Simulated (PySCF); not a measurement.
CF2 (SMILES F[C]F), singlet, at a GFN2-xTB geometry. Base run: SVWN5/6-31G (PySCF).

The PySCF input:
```python
from pyscf import gto, scf, dft

mol = gto.M(
    atom='''
F    -1.029338   -0.228707    0.034055
C    -0.016846    0.589312    0.034684
F     1.040569   -0.164168   -0.057178
''',
    basis='6-31g',
    charge=0,
    spin=0,
    verbose=3,
)

mf = dft.RKS(mol)
mf.xc = 'lda,vwn'
mf.kernel()
mf.analyze()
```

Variants of this job, named by their change:

```csv
change,ΔE vs base (kcal/mol),<S^2>,SCF cycles,outcome
base,0.000,0.000,9,converged
charge = -1; multiplicity = 2; reference = restricted open-shell,30.82,0.750,7,converged
reference = unrestricted,0.000,0.000,9,converged
charge = -1; multiplicity = 2,30.59,0.751,8,converged
charge = 0; multiplicity = 3,55.91,2.002,10,converged
charge = 1; multiplicity = 2,272.5,0.753,10,converged
charge = 0; multiplicity = 5,358.3,6.002,10,converged
charge = 0; multiplicity = 5; reference = restricted open-shell,-,-,50,not converged
charge = 1; multiplicity = 4; reference = restricted open-shell,-,-,50,not converged
charge = 1; multiplicity = 4,(withheld),(withheld),9,converged
charge = 2; multiplicity = 1,(withheld),0.000,11,converged
```

Problem. What belongs in the gaps?

Solution. 
- charge = 1; multiplicity = 4, ΔE vs base (kcal/mol): 413.3
- charge = 1; multiplicity = 4, <S^2>: 3.752
- charge = 2; multiplicity = 1, ΔE vs base (kcal/mol): 827.4

Open shells are given as the SCF converged; they aren't shown to be the lowest states, and a large step between rows can be another state.

All states are at the same geometry, so the differences are vertical. Another spin state of an ion may lie lower. Anions depend strongly on diffuse functions, and one that lies above the neutral species isn't bound at this level. A row whose <S^2> is well above S(S+1) is a mixture of spin states.
